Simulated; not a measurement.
Basis sets compared for Cu(P(NMe2)3)(SMe) (C7H21CuN3PS). The state is a singlet with charge 0. Geometry r2SCAN-D4/def2-SVP. The program on 6 threads of Intel Xeon on a shared host; times are rough, and most runs start from earlier orbitals.

```xyz
34

Cu    1.2316    0.0535    1.7145
P     0.0255   -0.2367   -0.0605
N     0.4456    0.9240   -1.2278
C     1.7361    1.5823   -1.1324
C    -0.2055    1.0402   -2.5178
N     0.1294   -1.8331   -0.6281
C     1.2370   -2.6583   -0.1850
C    -0.5582   -2.3083   -1.8123
N    -1.6909   -0.0359   -0.0645
C    -2.1624    1.3157    0.2133
C    -2.4402   -1.0266    0.6995
H     2.1530    1.4400   -0.1193
H     2.4654    1.1836   -1.8649
H     1.6302    2.6675   -1.3139
H    -0.3184    2.1051   -2.7928
H     0.3719    0.5463   -3.3247
H    -1.2087    0.5929   -2.4753
H     0.8862   -3.6765    0.0634
H     1.6840   -2.2196    0.7238
H     2.0318   -2.7476   -0.9517
H    -1.4321   -1.6741   -2.0187
H    -0.9176   -3.3419   -1.6550
H     0.0978   -2.3136   -2.7058
H    -3.2268    1.3934   -0.0643
H    -2.0705    1.5843    1.2871
H    -1.5945    2.0504   -0.3721
H    -2.3567   -0.8688    1.7955
H    -3.5070   -0.9619    0.4279
H    -2.0830   -2.0394    0.4727
S     2.5584    0.4361    3.3531
C     1.8688    2.0058    4.0167
H     1.8181    2.7955    3.2504
H     2.5364    2.3572    4.8192
H     0.8655    1.8682    4.4496
```

Binding counts from free atoms (Cu doublet, P quartet, N quartet, C triplet, H doublet, S triplet) in the same basis, without a counterpoise term.

```json
{"level": "PBE-D4/def2-SVP", "functions": "312", "energy (Eh)": "-2821.8419", "HOMO (eV)": "-3.69", "LUMO (eV)": "-0.68", "binding per atom (eV)": "3.96", "wall time": "7.5 s"}
{"level": "PBE0-D4/def2-SVP", "functions": "312", "energy (Eh)": "-2821.9715", "HOMO (eV)": "-4.77", "LUMO (eV)": "0.15", "binding per atom (eV)": "3.89", "wall time": "15 s"}
```

Question: Estimate the rows for PBE-D4/def2-TZVP (with forces), PBE0-D4/def2-TZVP.

Answer: 
```json
{"level": "PBE-D4/def2-TZVP (with forces)", "functions": "555", "energy (Eh)": "-2822.8510", "HOMO (eV)": "-4.00", "LUMO (eV)": "-1.11", "binding per atom (eV)": "3.93", "wall time": "18 s"}
{"level": "PBE0-D4/def2-TZVP", "functions": "555", "energy (Eh)": "-2822.9570", "HOMO (eV)": "-5.04", "LUMO (eV)": "-0.29", "binding per atom (eV)": "3.85", "wall time": "36 s"}
```
